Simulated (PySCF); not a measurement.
Isomers of C6H12O, one GFN2-xTB conformer each. Single-point energies are computed at PBE0/pcSseg-1 (PySCF, gas phase, no added dispersion term), electronic only.

Question: Rank them by PBE0/pcSseg-1 energy, lowest first (kcal/mol).
A. `[CH2:1]=[CH:2][O:3][CH2:4][CH2:5][CH2:6][CH3:7]` with C1–C2–O3–C4 0°, C2–O3–C4–C5 180°, O3–C4–C5–C6 180°, C4–C5–C6–C7 180° (butyl vinyl ether)
B. `[OH:1][CH2:2][CH:3]1[CH2:4][CH2:5][CH2:6][CH2:7]1` with H–O1–C2–C3 -55°, O1–C2–C3–C4 -60°, C2–C3–C4–C5 -156°, C3–C4–C5–C6 42°, C4–C5–C6–C7 -35°, C5–C6–C7–C3 14°
C. `[OH:1][CH:2]1[CH2:3][CH2:4][CH2:5][CH2:6][CH2:7]1` with H–O1–C2–C3 -62°, O1–C2–C3–C4 -178°, C2–C3–C4–C5 -58°, C3–C4–C5–C6 57°, C4–C5–C6–C7 -57°

Answer: C (0.0), B (8.8), A (27.2).

As drawn, the lowest has an O–H bond, which the highest lacks; the highest has a C=C bond outside aromatic rings, which the lowest lacks. GFN2-xTB itself gives, in the same order: 0.0, 6.8, 29.9. Both levels put the same isomer lowest; measured from each level's own lowest isomer, the values differ by up to 2.7 kcal/mol (C=COCCCC: 29.9 against 27.2).

Which frontier levels, dipoles and rotational constants go with these structures?

| SMILES | HOMO (eV, PBE0/pcSseg-1) | LUMO (eV) | dipole (D) | A, B, C (MHz) |
| --- | --- | --- | --- | --- |
| OC1CCCCC1 | -7.44 | 1.42 | 1.73 | 4331, 2241, 1632 |
| OCC1CCCC1 | -7.57 | 1.19 | 1.70 | 5541, 1709, 1420 |
| C=COCCCC | -6.68 | 1.09 | 1.10 | 10715, 927.1, 871.8 |

As an exercise, what shares would exp(−E/RT) give at 2000 K from these electronic energies alone (no entropy, no degeneracies)?

RT = 3.974 kcal/mol: OC1CCCCC1 90.1 %, OCC1CCCC1 9.8 %, C=COCCCC 0.1 %.

Cost: 3 timed runs behind this (PBE0/pcSseg-1 NMR shielding; inputs of 19 atoms) took 23 to 32 s of wall time each, on one thread (processor not recorded).
